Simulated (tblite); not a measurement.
Species: C4H13Si2 (doublet state).
SMILES with atom numbers: `[CH3:1][CH:2][SiH2:3][C@@H:4]([CH3:5])[SiH3:6]` (hydrogens: H7, H8, H9 on C1; H10 on C2; H11, H12 on Si3; H13 on C4; H14, H15, H16 on C5; H17, H18, H19 on Si6)

Cartesian coordinates in Å at the GFN2-xTB level; atoms count from 1:
```xyz
19
C4H13Si2 angstrom
C      2.549    0.325    0.101
C      1.672   -0.820    0.429
Si     0.227   -1.354   -0.583
C     -1.319   -0.244   -0.299
C     -1.811   -0.353    1.143
Si    -1.075    1.574   -0.800
H      2.532    1.070    0.902
H      2.250    0.806   -0.827
H      3.590    0.001    0.011
H      1.931   -1.345    1.339
H     -0.130   -2.730   -0.209
H      0.541   -1.291   -2.018
H     -2.101   -0.654   -0.948
H     -2.005   -1.390    1.414
H     -1.066    0.040    1.833
H     -2.733    0.210    1.289
H     -0.571    1.654   -2.173
H     -0.131    2.228    0.111
H     -2.359    2.281   -0.721
```

Calculated harmonic vibrations of the isolated species, GFN2-xTB (tblite), most abundant isotopes, no scaling. The method is semi-empirical: single wavenumbers can be off by several per cent or more. Modes of hydrogen on silicon can be 10 to 20 % off. One conformer, not necessarily the lowest. Open shells enter through the occupations alone, without spin polarisation, and single modes of such species can be off by tens of per cent.

Harmonic wavenumbers (cm⁻¹): 39.0, 52.7, 96.3, 136.7, 147.7, 179.3, 224.2, 260.8, 268.7, 331.1, 474.3, 484.1, 504.0, 543.4, 596.1, 616.0, 700.1, 751.1, 768.8, 786.2, 793.7, 799.3, 805.5, 951.3, 987.4, 997.9, 1048.9, 1081.0, 1140.9, 1160.0, 1270.4, 1298.8, 1387.0, 1422.5, 1461.2, 1480.1, 1512.2, 1517.8, 2179.3, 2194.6, 2221.2, 2242.0, 2247.7, 2906.7, 2914.8, 2946.7, 2991.9, 3003.0, 3020.9, 3038.6, 3055.5.

A = 2552, B = 1498, C = 1194 MHz; mass 117.056 u (most abundant isotopes); point group C1, symmetry number 1; spin multiplicity 2.

Question: Zero-point energy?

Answer: Half the sum of the wavenumbers: 32020 cm⁻¹ = 91.55 kcal/mol.

Question: Entropy at 500 K, 1 bar (ideal gas, RRHO, classical rotation)?

Answer: Translation 42.78, rotation 30.19, vibration 55.44, spin (R ln 2) 1.38: S = 129.8 cal/(mol K).

Question: And Cp and H(500 K) − H(0)?

Answer: Cp = 58.87 cal/(mol K), of which vibrations give 50.92 (their classical limit is 51 R = 101.3); H(500 K) − H(0) = 17.80 kcal/mol without the zero-point energy, 13.82 from vibrations.

Question: Blend soft modes into free rotors: weight 1/[1 + (100 cm⁻¹/ν̃)⁴] for the oscillator and the rest for a rotor with moment μB/(μ + B), μ = h/(8π²ν), B = 10⁻⁴⁴ kg m². What vibrational entropy results?

Answer: 50.87 cal/(mol K) in place of 55.44, which changes −T·S at 500 K by +2.29 kcal/mol.

Question: Which modes carry the vibrational entropy at 500 K?

Answer: 39.0 cm⁻¹: 6.33; 52.7 cm⁻¹: 5.74; 96.3 cm⁻¹: 4.54; 136.7 cm⁻¹: 3.85; 147.7 cm⁻¹: 3.70; 179.3 cm⁻¹: 3.32 cal/(mol K); the other 45 give 27.94 together.

Question: What must be added to the electronic energy to get the Gibbs energy at 500 K and 1 bar?

Answer: ZPE + [H(500 K) − H(0)] − T·S = 91.55 + 17.80 − 64.89 = 44.46 kcal/mol.

Hindered rotation and anharmonicity are outside this model. Other conformers, if any are populated, would add a mixing term that is left out. The structure is chiral; the term R ln 2 for an equal mix with its mirror image is left out.

The GFN2-xTB harmonic vibrations run behind this (19 atoms in its input) took 0.73 s of wall time on one thread of Arm Neoverse V1. The host was shared with other jobs.
